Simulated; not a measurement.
Cost against result

Saddle point of CH$_{5}$BO$_{2}$, closed shell (CH₅BO₂ ([CH3][O][BH][OH]) → CH₄O ([CH3][OH]) + BHO ([BH][O]) (still joined by a long B–O bond); bonds formed: O2–H5; bonds broken: O4–H5; bonds weakened to dative contacts: B1–O2), PBE0-D4/def2-TZVP structure:

B1  (-1.320, 0.207, 0.507)
O2  (0.222, 0.318, 0.510)
C3  (1.039, -0.449, -0.375)
O4  (-1.645, 1.403, 0.178)
H5  (-0.231, 1.299, 0.171)
H6  (-1.816, -0.841, 0.776)
H7  (2.065, -0.094, -0.288)
H8  (0.696, -0.348, -1.407)
H9  (0.990, -1.494, -0.071)
(Å)

Barriers are electronic and count from the start structure reached by relaxing down the imaginary mode.

Computed with an electronic-structure code (basis: as named in each row); correlated methods freeze the cores. B3LYP uses VWN-RPA correlation. Extrapolation: Hartree–Fock as exp(−7.88 √X), correlation as X^−2.97.

Times are rough, for one single point on 2 threads of a shared host (Intel Xeon Platinum 8175M).

The estimate by CCSD(T) at an estimated basis limit (MP2 extrapolated from triple and quadruple zeta, plus CCSD(T) − MP2 in triple zeta) is 220.0 kJ/mol.

```
      method       basis  time (s)  barrier (kJ/mol)  method less estimate
          HF      STO-3G   under 1             316.4                  96.4
       SPW92    def2-SVP   under 1             185.5                 -34.6
      PBE-D4      STO-3G   under 1             161.6                 -58.5
    B3LYP-D4       6-31G   under 1             219.1                  -0.9
      PBE-D4    def2-SVP   under 1             193.0                 -27.0
     PBE0-D4    def2-SVP         1             214.4                  -5.7
       SPW92  def2-TZVPP         1             188.1                 -31.9
      PBE-D4  def2-TZVPP         2             195.8                 -24.2
     BLYP-D4  def2-TZVPP         2             202.1                 -18.0
    BHLYP-D4  def2-TZVPP         2             241.2                  21.1
     PBE0-D4  def2-TZVPP         3             216.1                  -4.0
    B3LYP-D4  def2-TZVPP         3             218.1                  -2.0
     CCSD(T)    def2-SVP         3             220.5                   0.5
   r2SCAN-D4  def2-TZVPP         3             210.7                  -9.4
CAM-B3LYP-D4  def2-TZVPP         3             221.8                   1.8
     wB97M-V    def2-SVP         4             215.6                  -4.4
  r2SCAN0-D4  def2-TZVPP         4             224.6                   4.6
      B2PLYP  def2-TZVPP         5             217.3                  -2.7
  RPA on PBE  def2-TZVPP         5             213.4                  -6.6
    PBE-QIDH  def2-TZVPP         5             223.3                   3.3
     wB97M-V  def2-TZVPP         7             217.9                  -2.1
      B97M-V  def2-TZVPP         8             226.1                   6.1
     wB97X-V  def2-TZVPP         8             221.0                   1.0
         MP2  def2-QZVPP        19             212.7                  -7.4
     CCSD(T)  def2-TZVPP        47             219.3                  -0.8
```

All methods are single points on the PBE0-D4 structures.

The T1 diagnostic stays at or below 0.017.

Labels in which every atom is bracketed show which atoms are joined, not bond orders.
